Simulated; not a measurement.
Results of a calculation; reference values are marked as such.
Th XIII, configuration [Xe] 4f14 5d9 6s1 (not the ground configuration).

Level of theory: scalar-relativistic Kohn-Sham, PBE, spin-polarised, spherical densities, finite nucleus; open shells are filled with parallel spins first (spin-orbit coupling, left out, can overturn this in heavy ions); Fermi nuclear charge, rms radius 5.7848 fm (a radial shooting solver on a logarithmic mesh with Libxc functionals).

Energy parts (eV):
part                       energy
total                  -718254.46
kinetic                 836423.05
electron-nucleus      -1796616.34
Hartree                 254104.10
exchange-correlation    -12165.27

Orbitals (lengths in bohr, moments of r in powers of bohr):
| orbital | occ. | eigenvalue (eV) | <1/r> |
|---|---|---|---|
| 1s up | 1 | -110092.8 | 117.9 |
| 1s down | 1 | -110092.8 | 117.9 |
| 2s up | 1 | -20565.15 | 27.78 |
| 2s down | 1 | -20564.90 | 27.78 |
| 2p up | 3 | -17252.32 | 23.49 |
| 2p down | 3 | -17252.10 | 23.49 |
| 3s up | 1 | -5288.894 | 10.26 |
| 3s down | 1 | -5288.753 | 10.26 |
| 3p up | 3 | -4363.257 | 9.046 |
| 3p down | 3 | -4363.108 | 9.046 |
| 3d up | 5 | -3530.089 | 8.414 |
| 3d down | 5 | -3529.884 | 8.414 |
| 4s up | 1 | -1462.548 | 4.472 |
| 4s down | 1 | -1462.277 | 4.471 |
| 4p up | 3 | -1159.476 | 3.957 |
| 4p down | 3 | -1159.210 | 3.957 |
| 4d up | 5 | -844.3062 | 3.575 |
| 4d down | 5 | -843.9984 | 3.575 |
| 4f up | 7 | -506.9608 | 3.228 |
| 4f down | 7 | -506.6258 | 3.229 |
| 5s up | 1 | -456.2375 | 2.011 |
| 5s down | 1 | -455.0899 | 2.014 |
| 5p up | 3 | -362.3504 | 1.752 |
| 5p down | 3 | -360.9891 | 1.755 |
| 5d up | 5 | -259.5516 | 1.479 |
| 5d down | 4 | -257.9153 | 1.483 |
| 6s up | 1 | -197.1005 | 0.9904 |
| 6s down | 0 | -195.0432 | 0.9887 |

The highest occupied level is 6s up at -197.10 eV. The density falls to 0.001 e/bohr^3 at r = 2.36 bohr. The electron density at the nucleus is 5.727e+06 e/bohr^3 (large components only).

Cost: the calculation behind this needed 0.4 s (wall time) on one thread (processor not recorded).
